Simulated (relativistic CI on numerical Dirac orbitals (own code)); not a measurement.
Input to a radial Dirac CI calculation:

```
atom Th  Z=90  charge=1  electrons=89
nucleus A=232  rms_radius_fm=5.7848
hamiltonian dirac-coulomb  breit=on  qed=on  c_scale=1
orbitals kli  potential=per-configuration
slater_scale 1
correlation none
mixing on
configurations
  [Rn] 6d 7s2
end
```

Task: How did the run end?

Result: It stopped: Fail('no pairing with the measured ground level').
